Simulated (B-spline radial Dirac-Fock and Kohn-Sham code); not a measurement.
How core holes in Fr⁺ decay

System: francium as Fr⁺, configuration [Xe] 4f14 5d10 6s2 6p6, inside a Watson sphere of charge -1 and radius 1.6 Å (a model of the Madelung potential; inside it an electron's potential energy is raised by 9.0 eV).

Input file task.json (cfg lists n, l and occupation; rrms is the nuclear radius in fm):

```json
{"items": [{
  "Z": 87,
  "q": 1,
  "cfg": [[1, 0, 2], [2, 0, 2], [2, 1, 6], [3, 0, 2], [3, 1, 6], [3, 2, 10], [4, 0, 2], [4, 1, 6], [4, 2, 10], [4, 3, 14], [5, 0, 2], [5, 1, 6], [5, 2, 10], [6, 0, 2], [6, 1, 6]],
  "A": 223,
  "rrms": 5.6951,
  "watson": [-1, 1.6],
  "do": ["binding", "quiet", "decay"],
  "holes": ["K", "L1", "L2", "L3", "M1", "M2", "M3", "M4", "M5", "N1", "N2", "N3", "N4", "N5", "N6", "N7"]
}]}
```

Run with: `python xray_run.py task.json out`

Level of theory: independent-particle radiative and Coulomb Auger rates from relativistic LDA hole-state orbitals, with Dirac-Fock energies; an atomic code on a B-spline grid.

Partial widths are in eV. Coster-Kronig decay leaves a hole in the same principal shell; its rates are the weakest part of the model, often 1.5 to 2.5 times too large and more for N holes. Holes without an open Auger channel, or with an unreliable SCF state, are not listed.

| hole | radiative | Auger | Coster-Kronig | total | fluorescence yield | lifetime (fs) |
| --- | --- | --- | --- | --- | --- | --- |
| 1s | 72.5 | 1.89 | 0 | 74.3 | 0.975 | 0.00885 |
| 2s | 1.85 | 2.16 | 11.2 | 15.2 | ? | ? |
| 2p1/2 | 3.19 | 3.05 | 0.817 | 7.06 | 0.452 | 0.0932 |
| 2p3/2 | 2.74 | 4.30 | 0 | 7.04 | 0.389 | 0.0935 |
| 3s | 0.0809 | 1.48 | 17.8 | 19.3 | 0.00419 | 0.0341 |
| 3p1/2 | 0.0891 | 1.59 | 12.4 | 14.1 | 0.00632 | 0.0467 |
| 3p3/2 | 0.0975 | 2.12 | 9.39 | 11.6 | 0.00840 | 0.0567 |
| 3d3/2 | 0.123 | 2.88 | 0.188 | 3.19 | 0.0385 | 0.206 |
| 3d5/2 | 0.115 | 3.06 | 0 | 3.17 | 0.0361 | 0.208 |
| 4s | 0.00402 | 0.333 | 13.5 | 13.9 | 0.000289 | 0.0474 |
| 4p1/2 | 0.00536 | 0.360 | 13.0 | 13.4 | 0.000401 | 0.0492 |
| 4p3/2 | 0.00371 | 0.401 | 9.37 | 9.78 | 0.000380 | 0.0673 |
| 4d3/2 | 0.00296 | 0.509 | 5.88 | 6.39 | 0.000463 | 0.103 |
| 4d5/2 | 0.00237 | 0.581 | 5.62 | 6.21 | 0.000382 | 0.106 |
| 4f5/2 | 5.86e-05 | 0.132 | 0 | 0.132 | 0.000445 | 4.99 |
| 4f7/2 | 5.37e-05 | 0.117 | 0 | 0.117 | 0.000459 | 5.63 |

Q: What are the fluorescence yield and the lifetime of the 2s hole?

A: The yield is the radiative width over the total, 0.121, and the lifetime is ħ/Γ = 0.0432 fs.

Values without a named source are computed, but for edge energies of neutral atoms, which are taken from tables.
